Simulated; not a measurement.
`CC([SiH3])CF` + `CCBO` → `CCBO[SiH3]` + `CCCF`  (ligand exchange at the Si–C bond)

Calculated with an electronic-structure code (gas phase, PBE0-D4/def2-TZVP geometries, no zero-point term in ΔE). CCSD(T)/CBS adds triple-zeta CCSD(T) − MP2 to the extrapolated MP2 energy (def2 sets, frozen cores). DFT in def2-TZVPP. B3LYP here is the variant with VWN-RPA as its local correlation; programs differ in this. HSE06 is defined as in plane-wave codes. Each species was taken in one conformer, which may not be the lowest.

```csv
level,ΔE (kJ/mol),difference from CCSD(T)/CBS
LDA (SPW92),-81.3,16.8
PBE-D4,-83.2,14.9
revPBE-D4,-80.8,17.3
r2SCAN-D4,-96.2,1.9
B97M-V,-101.3,-3.2
PBE0-D4,-89.5,8.6
B3LYP-D4,-100.6,-2.5
r2SCANh-D4,-97.3,0.8
r2SCAN0-D4,-98.9,-0.8
HSE06-D4,-89.5,8.6
BHLYP-D4,-109.2,-11.1
CAM-B3LYP-D4,-104.5,-6.4
ωB97X-V,-97.1,1.0
ωB97M-V,-95.4,2.7
B2PLYP,-104.7,-6.6
PBE-QIDH,-96.9,1.2
PBE,-86.9,11.2
revPBE,-89.3,8.8
BLYP,-103.6,-5.5
PBE0,-92.8,5.3
B3LYP,-106.8,-8.7
r2SCANh,-98.2,-0.1
r2SCAN0,-99.9,-1.8
HSE06,-92.6,5.5
BHLYP,-114.1,-16.0
CAM-B3LYP,-107.8,-9.7
LC-ωPBE,-95.4,2.7
HF/def2-SVP,-110.8,-12.7
MP2/def2-SVP,-86.4,11.7
CCSD/def2-SVP,-88.6,9.5
CCSD(T)/def2-SVP,-85.3,12.8
HF/def2-TZVPP,-127.4,-29.3
MP2/def2-TZVPP,-97.6,0.5
SCS-MP2/def2-TZVPP,-103.5,-5.4
CCSD(T)/def2-TZVPP,-96.8,1.3
HF/def2-QZVPP,-129.3,-31.2
MP2/def2-QZVPP,-99.0,-0.9
SCS-MP2/def2-QZVPP,-104.8,-6.7
HF/CBS(def2),-129.5,-31.4
CCSD/CBS(def2),-102.5,-4.4
CCSD(T)/CBS,-98.1,0
```

Largest T1 diagnostic among the species: 0.011.

From BLYP to BHLYP (50 % exact exchange), in def2-TZVPP and without D4, ΔE moves by −10.6 kJ/mol. The D4 term adds +6.2 kJ/mol with B3LYP and +3.2 kJ/mol with PBE0; it sums over pairs of atoms, weighted by their polarisabilities, and B3LYP, whose exchange is more repulsive, gets the larger term. At CCSD(T), def2-SVP lies +12.8 kJ/mol from the extrapolated value and def2-TZVPP +1.3 kJ/mol.

CCSD(T)/CBS has its own doubt, a few kJ/mol and more with outer-core shells, so smaller differences from it don't rank the levels.

Wall-clock times of runs on species here (11 to 14 atoms): LC-wPBE/def2-TZVPP single point (2 runs), 1.6 to 2.6 s each on 4 threads; HSE06-D4/def2-TZVPP single point (2 runs), 4 to 6 s each on 2 to 4 threads; wB97X-V/def2-TZVPP single point (4 runs), 3.9 to 15 s each on 2 to 4 threads; PBE0-D4/def2-TZVP vibrational analysis (4 runs), 71 s to 4 min each on 2 to 4 threads. They ran on AMD EPYC 7B13 or Intel Xeon Platinum 8175M (where recorded). Some hosts were shared with other jobs. The program was a development build.
